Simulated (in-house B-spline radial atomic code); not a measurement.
Atomic self-consistent-field run: Db77+ (with a hole in an inner shell). Level of theory: Dirac-Hartree-Fock, average of the jj configuration, Fermi nucleus of rms radius 5.95995 fm; calculated with a radial B-spline atomic code at the basis-set limit.

In the input, a minus or plus after the letter marks the j = l - 1/2 or j = l + 1/2 subshell.

Command:
```bash
python run_scf.py task.json out
```
Settings (nuclear radius in fm, mass in u):
```
Z                105
configuration    1s2 2s2 2p-1 2p+4 3s2 3p6 3d10 4s1
hamiltonian      dirac
method           hf
spin_polarised   False
nucleus          fermi
rms_radius       5.95995
atomic_mass      268.12567
speed_of_light   137.035999084
```

Output (hartree, bohr):
```
 radial grid: 54 intervals, B-splines of order 8, outer radius 1.3385 bohr

 iter        energy (Eh)    residual
    1      -32455.307638    1.58e+01
    2      -32584.119585    1.72e+00
    3      -32585.086803    7.75e-01
    4      -32585.285032    3.49e-01
    5      -32585.335470    3.44e-02
    6      -32585.335946    7.52e-05
    7      -32585.335946    1.04e-06

 total energy                    -32585.33595
 kinetic                           44585.2101
 electron-nucleus                 -80971.0115
 electron-electron                  3800.4655

 first-order corrections (not in the total)
   Gaunt                            55.7124
   retardation                      -5.4928
   frequency dependence             -1.8692
   self-energy                      60.7588
   Uehling                         -19.0634
   Wichmann-Kroll                    1.1496
   recoil                            0.0423

 orbital      occ     eigenvalue          <r>       <r^2>       <1/r>       <r^4>       r_max    small
 1s1/2      2.000     -6192.1417    0.0110469 0.000175331      159.25  9.2856e-08    0.006217  1.75e-01
 2s1/2      2.000     -1398.9320    0.0451634  0.00249322     41.9599 1.13931e-05     0.03892  4.29e-02
 2p1/2      1.000     -1368.1395    0.0358143  0.00166519     42.0134 6.33667e-06     0.02645  4.31e-02
 2p3/2      4.000     -1083.2310    0.0476403  0.00276879     26.8332 1.50984e-05     0.03707  3.44e-02
 3s1/2      2.000      -511.2668     0.116393   0.0156574     15.3175 0.000371357      0.1097  1.56e-02
 3p1/2      2.000      -495.5401     0.108005   0.0137613     15.3426 0.000302404      0.1005  1.57e-02
 3p3/2      4.000      -424.3474     0.127566   0.0189227     11.1992  0.00055163      0.1201  1.32e-02
 3d3/2      4.000      -401.6481       0.1088   0.0138094     11.0507 0.000326374     0.09092  1.29e-02
 3d5/2      6.000      -388.2803     0.114329   0.0151257     10.3612 0.000383309     0.09591  1.24e-02
 4s1/2      1.000      -254.3821      0.22986   0.0597713      7.3566  0.00497133      0.2297  7.36e-03
```

Time taken, with all properties: 0.36 s on 1 thread of Arm Neoverse V1 (shared host).

For the Dirac Hamiltonian the kinetic term is c α·p + (β - 1)c².
